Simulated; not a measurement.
`F[SiH2]N[SiH2]Cl` + `CC(F)(F)CF` → `CC(F)(F)[SiH2]F` + `FCN[SiH2]Cl`  (formal exchange of groups at the Si–N bond)

Calculated with an electronic-structure code (gas phase, PBE0-D4/def2-TZVP geometries, no zero-point term in ΔE). CCSD(T)/CBS adds triple-zeta CCSD(T) − MP2 to the extrapolated MP2 energy (def2 sets, frozen cores). Functionals use def2-TZVPP. B3LYP here is the variant with VWN-RPA as its local correlation; programs differ in this. Each species was taken in one conformer, which may not be the lowest.

(1) Is it downhill or uphill in electronic energy at CCSD(T)/CBS, and by how much? (Best estimate.)

(2) What do these levels give: PBE-D4, r2SCAN-D4, PBE0-D4, ωB97X-V, ωB97M-V, B2PLYP, B3LYP, SCS-MP2/def2-TZVPP, CCSD/def2-TZVPP, HF/def2-QZVPP, MP2/def2-QZVPP, CCSD/CBS(def2)? (An estimate is asked.)

Largest T1 diagnostic among the species: 0.012.

Answers

(1) Computed: Uphill: ΔE = +132.5 kJ/mol.

(2) The calculation gave: PBE-D4 110.9, r2SCAN-D4 126.3, PBE0-D4 122.1, ωB97X-V 125.2, ωB97M-V 128.0, B2PLYP 126.9, B3LYP 119.6, SCS-MP2/def2-TZVPP 134.8, CCSD/def2-TZVPP 135.0, HF/def2-QZVPP 142.0, MP2/def2-QZVPP 136.2, CCSD/CBS(def2) 134.2 kJ/mol.

In def2-TZVPP, CCSD(T) changes the Hartree–Fock value by −8.1 kJ/mol (the triples alone add −1.7 kJ/mol) and MP2 changes it by −4.9 kJ/mol. From PBE to PBE0 (25 % exact exchange), in def2-TZVPP and without D4, ΔE moves by +11.2 kJ/mol.

Wall-clock times of runs on species here (10 to 11 atoms): PBE-D4/def2-TZVPP single point (4 runs), 2 to 2.9 s each; B97M-V/def2-TZVPP single point (3 runs), 3.8 to 7.5 s each; MP2/def2-QZVPP single point (4 runs), 16 to 26 s each; CCSD(T)/def2-TZVPP single point (4 runs), 2.1 to 5.6 min each. They ran on 4 threads of Arm Neoverse V1 or Arm Neoverse V2 (where recorded). Some hosts were shared with other jobs. The program was a development build.
